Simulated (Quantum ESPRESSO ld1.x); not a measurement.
Results of a calculation; reference values are marked as such.
Question: The aim is the nobelium ion No2+ in [Rn] 5f14. What will ld1.x (Quantum ESPRESSO 7.5) do with this input?

```
 &input
    zed=118.0,
    iswitch=1,
    rel=0,
    dft='PBESOL',
    config='[Rn] 5f14',
    prefix='ld1',
    max_out_wfc=37,
    file_charge='ld1.rho',
 /
```

Answer: Refused. The program stops in ld1_readin with "wrong nuclear charge zed: 118.00": zed must lie above 0 and at most 103.

Output (excerpt):

```
     Program LD1 v.7.5 starts

 %%%%%%%%%%%%%%%%%%%%%%%%%%%%%%%%%%%%%%%%%%%%%%%%%%%%%%%%%%%%%%%%%%%%%%%%%%%%%%
     Error in routine ld1_readin (1):
     wrong nuclear charge zed: 118.00
 %%%%%%%%%%%%%%%%%%%%%%%%%%%%%%%%%%%%%%%%%%%%%%%%%%%%%%%%%%%%%%%%%%%%%%%%%%%%%%

     stopping ...
```

Run on one thread of a shared host, so times are rough (Intel(R) Xeon(R) Processor @ 2.60GHz): 0.48 s of CPU time, 0.51 s wall.
